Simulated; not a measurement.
Reactions of CH8FNO2Si2, SMILES `CN([SiH2]O)[SiH](O)F`.

Gas-phase electronic energies from the program, PBE0-D4/def2-TZVP geometries. CCSD(T)/CBS adds triple-zeta CCSD(T) − MP2 to the extrapolated MP2 energy (def2 sets, frozen cores). This one scheme is used for every species. DFT in def2-TZVPP. Triplets are unrestricted, without spin–orbit coupling. For As, Br, Ge, Se outer-core shells are correlated without core-valence functions, which leaves a few kJ/mol of doubt a bond. Scalar relativity is left out up to krypton. Each species was taken in one conformer, which may not be the lowest.

```
                                                                                reaction  B2PLYP (kJ/mol)  CCSD(T)/CBS(def2) (kJ/mol)
`CN([SiH2]O)[SiH](O)F` + `[OH][Al]([F])[Br]` → `C[O][Al]([F])[Br]` + `O[SiH2]N[SiH](O)F`                9                          16
                   `CN([SiH2]O)[SiH](O)F` + `N[SiH3]` → `O[SiH](F)N[SiH3]` + `CN[SiH2]O`               -8                          -5
                                `CN([SiH2]O)[SiH](O)F` + H₂ → `CN([SiH2]O)[SiH2]F` + H₂O               92                          92
              `CN([SiH2]O)[SiH](O)F` + `[OH][GeH3]` → `O[SiH](F)[O][GeH3]` + `CN[SiH2]O`              -67                         -61
                                         `CN([SiH2]O)[SiH](O)F` → `CN([SiH2]F)[SiH](O)O`                0                          -1
        `CN([SiH2]O)[SiH](O)F` + `[SiH3]C[AsH2]` → `C[AsH]C[SiH3]` + `O[SiH2]N[SiH](O)F`              -61                         -59
                          `CN([SiH2]O)[SiH](O)F` + H₂Se → `O[SiH](F)[SeH]` + `CN[SiH2]O`               10                          13
                            `CN([SiH2]O)[SiH](O)F` + HCl → `CN([SiH2]Cl)[SiH](O)F` + H₂O                3                          -4
                        `CN([SiH2]O)[SiH](O)F` → `[CH2]` (triplet) + `O[SiH2]N[SiH](O)F`              380                         391
                             `CN([SiH2]O)[SiH](O)F` + H–F → `CN([SiH2]O)[SiH](F)F` + H₂O              -47                         -45
```

Largest T1 diagnostic: 0.012, for `O[SiH](F)[O][GeH3]`.

Wall-clock times of runs on species here (2 to 15 atoms): PBE0-D4/def2-TZVPP single point (22 runs), 0.05 to 15 s each on 2 to 4 threads, plus one NVIDIA H100 GPU for 6 of the runs; PBE0-D4/def2-TZVP vibrational analysis (16 runs), 0.15 s to 3.7 min each on 2 to 4 threads, plus one NVIDIA H100 GPU for one of the runs. They ran on various AMD EPYC, Arm Neoverse and Intel Xeon processors (where recorded). Some hosts and some GPUs were shared with other jobs. The program was a development build.
